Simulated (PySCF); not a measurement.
## Field gradients at the hydrogen positions

Species: C2H6F3GeN.
Cartesian coordinates in Å at the PBE0-D3(BJ)/def2-SVP level; atoms count from 1:
```
atom  x, y, z in Å
N1     1.7705    0.1378    0.9656
C2     1.2819    0.5661   -0.3282
Ge3   -0.2898   -0.4361   -0.9782
C4    -1.7525   -0.0292    0.3241
F5    -2.8667   -0.7338    0.1069
F6    -1.3617   -0.2903    1.5904
F7    -2.0892    1.2700    0.2881
H8     2.0598   -0.8377    0.9496
H9     1.0461    0.2157    1.6762
H10    2.0875    0.5029   -1.0769
H11    1.0026    1.6316   -0.2843
H12   -0.0487   -1.9533   -0.8750
H13   -0.8337   -0.0607   -2.3687
```

Level: PBE0/pcSseg-1 (PySCF, non-relativistic); Q(2H) = 0.00286 b; rigid geometry, the same for H and D, with no vibrational averaging.

**Question.** Rank these positions by the coupling χzz of a deuteron there, largest first.
A. H10 (methylene hydrogen)
B. H12 (Ge–H hydrogen)
C. H8 (N–H hydrogen)
D. H9 (N–H hydrogen)

**Answer.** C (262 kHz), D (257 kHz), A (193 kHz), B (89 kHz).

**Question.** Give the electric field gradient Vzz (the principal value of largest size), its asymmetry and the 2H coupling at each hydrogen.

**Answer.** 
```tsv
atom	bonded to	bond length (Å)	Vzz (au)	η	χzz (kHz)
H8	N1	1.018	0.3892	0.17	262
H9	N1	1.018	0.3827	0.17	257
H10	C2	1.102	0.2871	0.06	193
H11	C2	1.102	0.2843	0.06	191
H12	Ge3	1.540	0.1323	0.01	89
H13	Ge3	1.540	0.1316	0.02	88
```

**Question.** Average by the element that carries the hydrogen.

**Answer.** on N: 259 kHz over 2 positions, mean bond length 1.018 Å; on C: 192 kHz over 2 positions, mean bond length 1.102 Å; on Ge: 89 kHz over 2 positions, mean bond length 1.540 Å.

One conformer (not necessarily the lowest) at the PBE0-D3(BJ)/def2-SVP geometry, without solvent, vibrations or thermal averaging. The calculation is non-relativistic, for germanium too. With a basis this small, the couplings can be 20 % off.

Time and hardware: the PBE0/pcSseg-1 NMR shielding run behind this (13 atoms in its input) needed 54 s on one thread of Arm Neoverse N1, with a peak memory of 1 GiB. The host was shared with other jobs, which can slow a run.
